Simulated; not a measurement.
Reactions of `[OH][In]([SH])[SH]`.

Gas-phase electronic energies from the program, PBE0-D4/def2-TZVP geometries. CCSD(T)/CBS adds triple-zeta CCSD(T) − MP2 to the extrapolated MP2 energy (def2 sets, frozen cores). This one scheme is used for every species. Double bonds are as drawn, so ΔE can hold a change between cis and trans. Functionals use def2-TZVPP. def2 core potentials past Kr. For Br, Ga, In, Sn, Te outer-core shells are correlated without core-valence functions, which leaves a few kJ/mol of doubt a bond. Scalar relativity is left out up to krypton. One conformer a species, not always the lowest.

```
                                                                     reaction  CCSD(T)/CBS(def2) (eV)
`[OH][In]([SH])[SH]` + `C[O][Sn][S]C` → `C[O][In]([OH])[SH]` + `C[S][Sn][SH]`                       ?
       `[OH][In]([SH])[SH]` + `C=C(F)CCl` → `[OH][In]([SH])[Cl]` + `C=C(F)CS`                   -0.44
            `[OH][In]([SH])[SH]` + `C#C[TeH]` → `[OH][InH][SH]` + `SC#C[TeH]`                    1.29
                      `[OH][In]([SH])[SH]` + HCl → `[OH][In]([SH])[Cl]` + H₂S                       ?
         `[OH][In]([SH])[SH]` + `CC(Cl)Br` → `[SH][In]([SH])[Br]` + `CC(O)Cl`                   -1.06
          `[OH][In]([SH])[SH]` + `CC(C)CN` → `C[CH](C)[In]([OH])[SH]` + `NCS`                    1.38
      `[OH][In]([SH])[SH]` + `[Cl][GaH2]` → `[SH][InH][SH]` + `[OH][GaH][Cl]`                   -0.43
         `[OH][In]([SH])[SH]` + `CCC(C)Br` → `[OH][In]([SH])[Br]` + `CCC(C)S`                   -0.40
                            `[OH][In]([SH])[SH]` + H₂ → `[OH][InH][SH]` + H₂S                    0.71
   `[OH][In]([SH])[SH]` + `B/C(C)=C/C` → `[CH3][In]([SH])[SH]` + `B/C(O)=C/C`                       ?
```

(1) Fill in the missing values. (Estimate.)

Largest T1 diagnostic: 0.016, for `C[O][Sn][S]C`.

Results:

(1) The calculation gave: `[OH][In]([SH])[SH]` + `C[O][Sn][S]C` → `C[O][In]([OH])[SH]` + `C[S][Sn][SH]`: +0.18 eV; `[OH][In]([SH])[SH]` + HCl → `[OH][In]([SH])[Cl]` + H₂S: -0.26 eV; `[OH][In]([SH])[SH]` + `B/C(C)=C/C` → `[CH3][In]([SH])[SH]` + `B/C(O)=C/C`: +0.56 eV.

Wall-clock times of runs on species here (2 to 16 atoms): PBE0-D4/def2-TZVPP single point (28 runs), 0.05 to 13 s each on 2 to 4 threads, plus one NVIDIA H100 GPU for 2 of the runs; PBE0-D4/def2-TZVP vibrational analysis (19 runs), 0.15 s to 6.2 min each on 2 to 4 threads, plus one NVIDIA H100 GPU for one of the runs. They ran on various AMD EPYC, Arm Neoverse and Intel Xeon processors (where recorded). Some hosts and some GPUs were shared, and the program was a development build.
